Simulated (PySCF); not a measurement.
19F chemical shifts

Computational details: shielding tensors at PBE0/pcSseg-1 (GIAO), GFN2-xTB geometry, in PySCF 2.14 (relativity neglected, in vacuum, one conformer, fast rotation and ring inversion assumed for equivalent nuclei).

Shieldings were converted by a linear fit to measured shifts: 19F (scatter 6.0 ppm rms, 7.0 ppm with the 5 outliers that the fit left out vs CFCl3, solution or neat liquid, with a term for F on sp3 carbon). A few per cent of atoms miss by over 2 rms, more outside the fitted compound classes.

(1) Give the 19F shifts of `N#C[C@@H]1CC[SiH2]C/C1=C/F`, `FC1(Cl)COC1`, `FCC1=CCC1`.

(2) Match the shifts -93.9, -113.9, -123.1, -217.1 ppm to `FC[C@H]1C=CC1`, `C[C@@H]1C[C@H](C#N)/C(=C/F)[SiH2]1`, `C=CC/C=C\F`, `C=C(F)C(=C)C#CC#CC`.

Results:

(1) 
```csv
compound,environment,δ (ppm)
N#C[C@@H]1CC[SiH2]C/C1=C/F,vinylic fluorine,-127.7
FC1(Cl)COC1,fluorine on an sp3 carbon,-98.3
FCC1=CCC1,fluorine on an sp3 carbon,-216.1
```

(2) -93.9: C[C@@H]1C[C@H](C#N)/C(=C/F)[SiH2]1 (vinylic fluorine); -113.9: C=C(F)C(=C)C#CC#CC (vinylic fluorine); -123.1: C=CC/C=C\F (vinylic fluorine); -217.1: FC[C@H]1C=CC1 (fluorine on an sp3 carbon).

Run times: 7 timed runs behind this (PBE0/pcSseg-1 NMR shielding; inputs of 10 to 20 atoms) needed 23 s to 2.1 min of wall time each (median 29 s), on one thread of various Arm Neoverse processors. The hosts were shared with other jobs.
